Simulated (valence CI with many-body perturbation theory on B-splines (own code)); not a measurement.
## Ds97+: electric-dipole lines

Method: configuration interaction combined with many-body perturbation theory (CI+MBPT): three valence electrons over a frozen Dirac-Fock core [Ne], radial functions for each j: 11 s, 11 p, 10 d, 8 f, 5 g, 2 h, with the one-electron correlation potential Σ1, the two-electron term Σ2, the three-electron term Σ3, Breit, model QED; selected CI, second order for the rest, scaled by the run's own slope (own B-spline code, finite nucleus).

No measured spectrum was set against this ion. As an estimate, large intervals hold to a few tenths of a per cent, small ones and those within an open d or f shell to about a per cent.

Lines 51 to 100 of 555 in falling wavelength, among levels below 10885 eV, chosen from the strongest by gf and those to the six lowest levels. Wavelengths and rates use the calculated energies. Electric multipoles are in the length gauge, E1 and E2 with the static RPA response of the core. Weak lines are less certain than strong ones. Lines between different terms over intervals too small for the method are left out, as are lines whose strength nearly cancels. The highest levels of a list are the least certain.

Levels are named by their leading jj configuration (3d3/2^4 stands for four electrons in 3d with j = 3/2), which in mixed levels can hold well under half, so a name can repeat and another be missing. Letters in brackets count levels of one name in rising energy.

| λ vac (nm) | Upper | Lower | A (s⁻¹) | log gf | Branch % |
| --- | --- | --- | --- | --- | --- |
| 1.492 | (3p1/2 3d5/2^2) J=9/2 | (3s 3d3/2 3d5/2) J=7/2 [a] | 9.77e+11 | -0.49 | 20.4 |
| 1.488 | (3s 3d5/2^2) J=7/2 | (3s 3p3/2 3d5/2) J=5/2 [b] | 3.37e+12 | -0.05 | 44.2 |
| 1.476 | (3p3/2 3d5/2^2) J=11/2 | (3p3/2^2 3d5/2) J=9/2 | 1.47e+12 | -0.24 | 1.3 |
| 1.469 | (3p1/2 3d3/2 3d5/2) J=5/2 [b] | (3p1/2 3p3/2 3d3/2) J=3/2 [b] | 1.03e+12 | -0.70 | 0.9 |
| 1.469 | (3s 3d3/2 3d5/2) J=7/2 [b] | (3s 3p3/2 3d3/2) J=5/2 [c] | 2.34e+12 | -0.22 | 1.4 |
| 1.468 | (3s 3d3/2 3d5/2) J=5/2 [b] | (3s 3p3/2 3d3/2) J=5/2 [c] | 8.94e+11 | -0.76 | 0.5 |
| 1.466 | (3s 3d5/2^2) J=3/2 | (3s 3p3/2 3d5/2) J=3/2 [b] | 1.36e+12 | -0.76 | 16.5 |
| 1.464 | (3p3/2 3d5/2^2) J=7/2 [b] | (3p3/2^2 3d5/2) J=5/2 [b] | 5.34e+12 | 0.14 | 4.4 |
| 1.464 | (3p1/2 3d5/2^2) J=7/2 | (3p1/2 3p3/2 3d5/2) J=5/2 [b] | 2.79e+12 | -0.14 | 51.7 |
| 1.459 | (3p1/2 3d5/2^2) J=5/2 | (3p1/2 3p3/2 3d5/2) J=3/2 [b] | 8.73e+11 | -0.78 | 15.7 |
| 1.458 | (3p3/2 3d3/2 3d5/2) J=7/2 [b] | (3p3/2^2 3d3/2) J=7/2 | 1.43e+12 | -0.44 | 0.7 |
| 1.454 | (3s 3p1/2 3d5/2) J=3/2 | (3s 3p1/2 3p3/2) J=1/2 | 2.01e+12 | -0.59 | 39.2 |
| 1.454 | (3d3/2^2 3d5/2) J=5/2 [a] | (3p3/2 3d3/2^2) J=5/2 | 8.92e+11 | -0.77 | 0.5 |
| 1.452 | (3s 3p1/2 3d5/2) J=5/2 [a] | (3s 3p1/2 3p3/2) J=5/2 | 7.73e+10 | -1.83 | 2.8 |
| 1.451 | (3p3/2 3d3/2 3d5/2) J=5/2 [a] | (3p3/2^2 3d3/2) J=3/2 [a] | 9.36e+11 | -0.75 | 0.5 |
| 1.447 | (3s 3d3/2 3d5/2) J=1/2 | (3s 3p3/2 3d3/2) J=1/2 [b] | 2.29e+12 | -0.84 | 1.1 |
| 1.446 | (3p1/2 3p3/2 3d5/2) J=3/2 [a] | (3p1/2 3p3/2^2) J=3/2 | 1.15e+12 | -0.84 | 1.7 |
| 1.444 | (3p3/2 3d3/2 3d5/2) J=3/2 [c] | (3p3/2^2 3d3/2) J=3/2 [b] | 1.94e+12 | -0.62 | 0.9 |
| 1.442 | (3p3/2 3d5/2^2) J=5/2 [b] | (3p3/2^2 3d5/2) J=3/2 | 1.66e+12 | -0.51 | 1.4 |
| 1.441 | (3s 3d5/2^2) J=9/2 | (3s 3p3/2 3d5/2) J=7/2 [a] | 3.07e+12 | -0.02 | 53.1 |
| 1.439 | (3s 3d3/2 3d5/2) J=5/2 [b] | (3s 3p3/2 3d3/2) J=3/2 [b] | 1.40e+12 | -0.58 | 0.7 |
| 1.438 | (3p3/2 3d5/2^2) J=5/2 [a] | (3p3/2^2 3d5/2) J=7/2 | 1.11e+12 | -0.68 | 1.0 |
| 1.435 | (3d3/2^2 3d5/2) J=5/2 [a] | (3p3/2 3d3/2^2) J=3/2 [a] | 1.51e+12 | -0.55 | 0.8 |
| 1.435 | (3d3/2^2 3d5/2) J=9/2 | (3p3/2 3d3/2^2) J=7/2 | 2.59e+12 | -0.10 | 1.5 |
| 1.434 | (3p3/2 3d5/2^2) J=7/2 [a] | (3p3/2^2 3d5/2) J=9/2 | 6.32e+11 | -0.81 | 0.6 |
| 1.434 | (3p1/2 3d3/2 3d5/2) J=5/2 [a] | (3p1/2 3p3/2 3d3/2) J=3/2 [a] | 1.35e+12 | -0.60 | 20.3 |
| 1.434 | (3s 3d5/2^2) J=3/2 | (3s 3p3/2 3d5/2) J=1/2 | 1.33e+12 | -0.78 | 16.2 |
| 1.433 | (3p3/2 3d5/2^2) J=7/2 [a] | (3p3/2^2 3d5/2) J=7/2 | 7.92e+11 | -0.71 | 0.7 |
| 1.433 | (3s 3p3/2 3d5/2) J=1/2 | (3s 3p3/2^2) J=1/2 | 2.85e+12 | -0.76 | 48.4 |
| 1.431 | (3p3/2 3d3/2 3d5/2) J=5/2 [d] | (3p3/2^2 3d3/2) J=3/2 [b] | 2.72e+12 | -0.30 | 1.3 |
| 1.431 | (3s 3d5/2^2) J=7/2 | (3s 3p3/2 3d5/2) J=7/2 [b] | 1.43e+12 | -0.45 | 18.7 |
| 1.429 | (3p1/2 3d3/2 3d5/2) J=9/2 | (3p1/2 3p3/2 3d3/2) J=7/2 | 2.35e+12 | -0.14 | 89.4 |
| 1.429 | (3d3/2^2 3d5/2) J=7/2 | (3p3/2 3d3/2^2) J=5/2 | 2.03e+12 | -0.30 | 1.2 |
| 1.428 | (3d3/2^2 3d5/2) J=7/2 | (3p3/2 3d3/2^2) J=7/2 | 6.26e+11 | -0.82 | 0.4 |
| 1.426 | (3p3/2 3d5/2^2) J=9/2 | (3p3/2^2 3d5/2) J=9/2 | 2.80e+12 | -0.07 | 2.4 |
| 1.425 | (3p3/2 3d5/2^2) J=9/2 | (3p3/2^2 3d5/2) J=7/2 | 1.67e+12 | -0.29 | 1.4 |
| 1.425 | (3p1/2 3d5/2^2) J=9/2 | (3p1/2 3p3/2 3d5/2) J=7/2 [b] | 1.60e+12 | -0.31 | 33.3 |
| 1.425 | (3s 3p3/2 3d5/2) J=5/2 [a] | (3s 3p3/2^2) J=5/2 | 2.02e+12 | -0.43 | 8.7 |
| 1.424 | (3p3/2 3d3/2 3d5/2) J=7/2 [c] | (3p3/2^2 3d3/2) J=5/2 | 3.91e+12 | -0.02 | 1.9 |
| 1.424 | (3p3/2^2 3d5/2) J=3/2 | (3p3/2^3) J=3/2 | 3.66e+12 | -0.35 | 1.6 |
| 1.424 | (3d3/2^2 3d5/2) J=5/2 [b] | (3p3/2 3d3/2^2) J=3/2 [b] | 2.56e+12 | -0.33 | 1.4 |
| 1.422 | (3p3/2 3d3/2 3d5/2) J=5/2 [c] | (3p3/2^2 3d3/2) J=5/2 | 1.95e+12 | -0.45 | 0.9 |
| 1.421 | (3s 3d3/2 3d5/2) J=7/2 [a] | (3s 3p3/2 3d3/2) J=5/2 [b] | 3.03e+12 | -0.13 | 2.7 |
| 1.421 | (3p3/2 3d5/2^2) J=5/2 [b] | (3p3/2^2 3d5/2) J=5/2 [a] | 2.62e+12 | -0.32 | 2.1 |
| 1.419 | (3p3/2 3d5/2^2) J=3/2 [a] | (3p3/2^2 3d5/2) J=5/2 [a] | 2.64e+12 | -0.50 | 2.2 |
| 1.419 | (3p3/2 3d3/2 3d5/2) J=1/2 [b] | (3p3/2^2 3d3/2) J=3/2 [b] | 2.98e+12 | -0.74 | 1.4 |
| 1.419 | (3p3/2 3d5/2^2) J=1/2 | (3p3/2^2 3d5/2) J=1/2 | 5.09e+12 | -0.51 | 4.2 |
| 1.418 | (3d3/2^2 3d5/2) J=3/2 | (3p3/2 3d3/2^2) J=3/2 [a] | 1.47e+12 | -0.75 | 0.8 |
| 1.417 | (3p3/2 3d5/2^2) J=3/2 [b] | (3p3/2^2 3d5/2) J=5/2 [b] | 2.22e+12 | -0.57 | 1.8 |
| 1.416 | (3s 3d5/2^2) J=1/2 | (3s 3p3/2 3d5/2) J=3/2 [b] | 3.41e+12 | -0.69 | 41.5 |

Problem. How does gf follow from A for the line at 1.442 nm?

Solution. gf = 1.4992 × (2J+1)_upper × A / σ², with σ = 6932516 cm⁻¹ and 2J+1 = 6: gf = 0.312.

Cost: a run of the calculation behind this took 82 s on one thread of Arm Neoverse V1. The host was shared with other jobs, which can slow a run.
